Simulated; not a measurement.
Reactions of BH5N2S, SMILES `NB(N)S`.

Computed with an electronic-structure code on PBE0-D4/def2-TZVP structures; ΔE is electronic, products minus reactants. CBS: MP2 limit from def2 TZ/QZ plus the TZ coupled-cluster correction, frozen cores. This one scheme is used for every species. DFT in def2-TZVPP. def2 core potentials past Kr. For Br, Ga, Sb outer-core shells are correlated without core-valence functions, which leaves a few kJ/mol of doubt a bond. Scalar relativity is left out up to krypton. One conformer a species, not always the lowest. Close contacts that the SMILES don't draw, and that count in the energies: S···Al 2.49 Å in `O[SiH]([AlH2])S`; S···B 2.15 Å in `CBCS`.

```tsv
reaction	r2SCAN-D4 (kJ/mol)	ωB97X-V (kJ/mol)	PBE0-D4 (kJ/mol)
`NB(N)S` + `O[SiH]([AlH2])S` → `N[B](N)[AlH2]` + `O[SiH](S)S`	33	22	31
`NB(N)S` + `[SiH3][O][Al]([SH])[Cl]` → `NB(S)O[SiH3]` + `[NH2][Al]([SH])[Cl]`	33	34	34
`NB(N)S` + `[CH3][SbH][SH]` → `NBS` + `[CH3][Sb]([NH2])[SH]`	74	75	78
`NB(N)S` + `C=C[SiH2]Cl` → `NB(N)Cl` + `C=C[SiH2]S`	0	2	-1
`NB(N)S` + `CCNCF` → `NB(F)S` + `CCNCN`	-30	-30	-31
`NB(N)S` + `C[O][Al]([F])[Cl]` → `COB(N)N` + `[F][Al]([SH])[Cl]`	-34	-33	-36
`NB(N)S` + `[SiH3][SiH2][SiH2][SiH3]` → `NB(S)[SiH2][SiH3]` + `N[SiH2][SiH3]`	66	63	69
`NB(N)S` + `[SiH3][SiH2][GaH2]` → `NB(S)[SiH2][SiH3]` + `[NH2][GaH2]`	55	54	60
`NB(N)S` + `ClC[SiH2]Br` → `NB(N)Br` + `S[SiH2]CCl`	2	3	2
`NB(N)S` + `CBCCO` → `NB(N)CO` + `CBCS`	53	60	51
```

(1) Give the CCSD(T)/CBS values in the same order. (Best estimate.)

Largest T1 diagnostic: 0.014, for `[NH2][GaH2]`.

## Answers

(1) Computed: 21, 34, 69, 2, -34, -33, 62, 51, 3, 56 kJ/mol.

Wall times of runs on species here (5 to 15 atoms): PBE0-D4/def2-TZVPP single point (30 runs), 0.45 to 7.5 s each on 2 to 4 threads; PBE0-D4/def2-TZVP vibrational analysis (24 runs), 11 s to 3.7 min each on 2 to 4 threads, plus one NVIDIA H100 GPU for one of the runs. They ran on various AMD EPYC, Arm Neoverse and Intel Xeon processors (where recorded). Some hosts and some GPUs were shared, and the program was a development build.
